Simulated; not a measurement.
Reaction (formal exchange of groups at the Si–N bond): `N[Si](N)(F)F` + `CO[SiH2]N` → `N[SiH2]O[Si](N)(F)F` + CH₃NH₂

Calculated with an electronic-structure code (gas phase, PBE0-D4/def2-TZVP geometries, no zero-point term in ΔE). CCSD(T)/CBS adds triple-zeta CCSD(T) − MP2 to the extrapolated MP2 energy (def2 sets, frozen cores). This one scheme is used for every species. DFT in def2-TZVPP. B3LYP here is the variant with VWN-RPA as its local correlation; programs differ in this. Each species was taken in one conformer, which may not be the lowest.

`N[Si](N)(F)F`:

Z-matrix (Å, degrees):
```
Si
N 1 1.684
F 1 1.591 2 116.6
N 1 1.684 2 110.3 3 119.5
F 1 1.591 2 104.9 3 -114.2
H 2 1.005 1 121.6 3 -69.2
H 2 1.006 1 121.5 3 85.8
H 4 1.005 1 121.6 2 50.3
H 4 1.006 1 121.5 2 -154.7
```

`CO[SiH2]N`:

Cartesian coordinates in Å:
```
C -1.237 1.136 0.415
O 0.166 1.105 0.333
Si 1.023 -0.299 0.281
N 0.735 -1.316 -1.058
H -1.701 0.722 -0.487
H -1.605 0.574 1.283
H -1.554 2.176 0.521
H 0.679 -1.122 1.472
H 2.427 0.165 0.267
H 0.061 -2.061 -1.031
H 1.007 -1.080 -1.997
```

`N[SiH2]O[Si](N)(F)F`:

Z-matrix (Å, degrees):
```
Si
O 1 1.638
N 1 1.717 2 112.0
H 1 1.481 2 106.7 3 119.7
H 1 1.481 2 107.6 3 -119.1
Si 2 1.608 1 144.3 3 6.7
H 3 1.007 1 120.3 2 -109.7
H 3 1.007 1 120.7 2 103.4
N 6 1.676 2 109.7 1 -2.7
F 6 1.584 2 109.5 1 121.0
F 6 1.584 2 109.1 1 -126.7
H 9 1.003 6 125.7 2 -179.4
H 9 1.008 6 119.2 2 -3.3
```

CH₃NH₂:

Cartesian coordinates in Å:
```
C -0.532 -0.013 -0.199
N 0.793 0.343 0.278
H -0.752 -1.091 -0.218
H -0.668 0.372 -1.212
H -1.285 0.469 0.429
H 1.507 -0.085 -0.298
H 0.937 0.004 1.220
```

```tsv
level	ΔE (kJ/mol)	difference from CCSD(T)/CBS
PBE-D4	-64.6	7.8
PBE0-D4	-69.3	3.1
B3LYP-D4	-70.8	1.6
ωB97M-V	-68.5	3.9
B2PLYP	-68.5	3.9
B3LYP	-65.8	6.6
HF/def2-TZVPP	-74.3	-1.9
MP2/def2-TZVPP	-72.0	0.4
SCS-MP2/def2-TZVPP	-71.5	0.9
CCSD/def2-TZVPP	-72.5	-0.1
CCSD(T)/def2-TZVPP	-71.7	0.7
HF/def2-QZVPP	-75.9	-3.5
MP2/def2-QZVPP	-72.9	-0.5
HF/CBS(def2)	-76.1	-3.7
MP2/CBS(def2)	-72.7	-0.3
CCSD/CBS(def2)	-73.2	-0.8
CCSD(T)/CBS	-72.4	0
```

Largest T1 diagnostic among the species: 0.011.

The D4 term adds −5.0 kJ/mol with B3LYP and −3.1 kJ/mol with PBE0; it sums over pairs of atoms, weighted by their polarisabilities, and B3LYP, whose exchange is more repulsive, gets the larger term. From PBE to PBE0 (25 % exact exchange), in def2-TZVPP and without D4, ΔE moves by −4.8 kJ/mol.

CCSD(T)/CBS has its own doubt, a few kJ/mol and more with outer-core shells, so smaller differences from it don't rank the levels.

Wall times of runs on species here (7 to 13 atoms): PBE0-D4/def2-TZVPP single point (4 runs), 1.1 to 12 s each on 2 to 4 threads, plus one NVIDIA H100 GPU for one of the runs; CCSD(T)/def2-TZVPP single point (4 runs), 7 s to 5 min each on 2 to 4 threads, plus one NVIDIA H100 GPU for 2 of the runs; B97M-V/def2-TZVPP single point (2 runs), 3.6 to 23 s each on 2 to 4 threads; PBE0-D4/def2-TZVP vibrational analysis (2 runs), 25 s to 6.4 min each on 2 to 4 threads. They ran on AMD EPYC or AMD EPYC 7R13 (where recorded). Some hosts and some GPUs were shared, so the times are rough. The program was a development build.
